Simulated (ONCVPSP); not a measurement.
## How hard is this uranium (U) ONCV potential?

| Item | Value |
| --- | --- |
| Element | uranium (U) |
| Generator | ONCVPSP 4.0.1 |
| Type | optimised norm-conserving Vanderbilt (ONCV) |
| Functional | PBEsol |
| Relativity | fully relativistic |
| Frozen core | [Xe] 4f14 5d10 |
| Valence charge | 14 |
| Reference configuration | 5f3 6s2 6p6 6d1 7s2 |
| Partial waves | 6s+7s: rc 2.15 bohr, ncon 4, nbas 8, qcut 5.2 1/bohr, 2 projectors; 6p: rc 3.00 bohr, ncon 5, nbas 9, qcut 4.8 1/bohr, 1 projector; 6d: rc 2.55 bohr, ncon 3, nbas 7, qcut 3.7 1/bohr, 2 projectors, debl 2.8 Ha; 5f: rc 1.40 bohr, ncon 4, nbas 9, qcut 6.8 1/bohr, 2 projectors, debl 2.7 Ha |
| Local potential | polynomial inside 1.15 bohr (lpopt 5, dvloc0 4 Ha) |
| Core correction | Teter function, fcfact 4.5, rcfact 1.05 |

Open shells are filled in proportion to 2j + 1.

Problem. For each optimised wave give the share of its norm inside rc, the residual kinetic energy above qcut (Ha) and the cutoffs (Ha) for errors of 10, 1, 0.1 and 0.01 mHa per electron.

Solution.

```json
{"wave": "6s", "norm inside rc": "0.917", "residual KE": "3.1e-05", "10 mHa": "8.3", "1 mHa": "10.6", "0.1 mHa": "12.6", "0.01 mHa": "26.1"}
{"wave": "7s", "norm inside rc": "0.056", "residual KE": "2.0e-05", "10 mHa": "6.8", "1 mHa": "9.9", "0.1 mHa": "12.1", "0.01 mHa": "15.8"}
{"wave": "6p j=3/2", "norm inside rc": "0.943", "residual KE": "2.2e-06", "10 mHa": "3.2", "1 mHa": "6.2", "0.1 mHa": "8.8", "0.01 mHa": "10.7"}
{"wave": "6p j=1/2", "norm inside rc": "0.980", "residual KE": "4.4e-07", "10 mHa": "4.6", "1 mHa": "6.0", "0.1 mHa": "7.0", "0.01 mHa": "8.0"}
{"wave": "6d j=5/2", "norm inside rc": "0.328", "residual KE": "9.1e-06", "10 mHa": "3.2", "1 mHa": "4.5", "0.1 mHa": "5.4", "0.01 mHa": "7.6"}
{"wave": "d projector 2 j=5/2", "norm inside rc": "0.127", "residual KE": "4.4e-04", "10 mHa": "5.2", "1 mHa": "6.0", "0.1 mHa": "21.9", "0.01 mHa": "39.6"}
{"wave": "6d j=3/2", "norm inside rc": "0.384", "residual KE": "1.2e-05", "10 mHa": "3.5", "1 mHa": "4.8", "0.1 mHa": "5.9", "0.01 mHa": "7.6"}
{"wave": "d projector 2 j=3/2", "norm inside rc": "0.133", "residual KE": "1.9e-04", "10 mHa": "5.3", "1 mHa": "6.3", "0.1 mHa": "13.5", "0.01 mHa": "38.2"}
{"wave": "5f j=7/2", "norm inside rc": "0.528", "residual KE": "8.9e-02", "10 mHa": "99.2", "1 mHa": "173.1", "0.1 mHa": "214.6", "0.01 mHa": "307.4"}
{"wave": "f projector 2 j=7/2", "norm inside rc": "0.079", "residual KE": "7.8e-02", "10 mHa": "30.8", "1 mHa": "72.3", "0.1 mHa": "166.6", "0.01 mHa": "230.9"}
{"wave": "5f j=5/2", "norm inside rc": "0.554", "residual KE": "1.0e-01", "10 mHa": "106.8", "1 mHa": "174.3", "0.1 mHa": "218.1", "0.01 mHa": "318.3"}
{"wave": "f projector 2 j=5/2", "norm inside rc": "0.078", "residual KE": "8.4e-02", "10 mHa": "31.1", "1 mHa": "73.9", "0.1 mHa": "167.1", "0.01 mHa": "231.6"}
```

The occupied waves need 174 Ha and 218 Ha for 1 and 0.1 mHa. Note: ghosts flagged at negative energy: s at -168.6 eV, p3/2 at -64.3 eV, p1/2 at -37.9 eV; GHOST(+) flagged for d5/2 at 103.3 eV, d3/2 at 110.8 eV. A true bound ghost makes a file unfit for plane-wave use. 2 of 4 tests not solved or not reliable.

Time and hardware: the ONCVPSP run behind this took 8.5 s of wall time on one thread (processor not recorded).
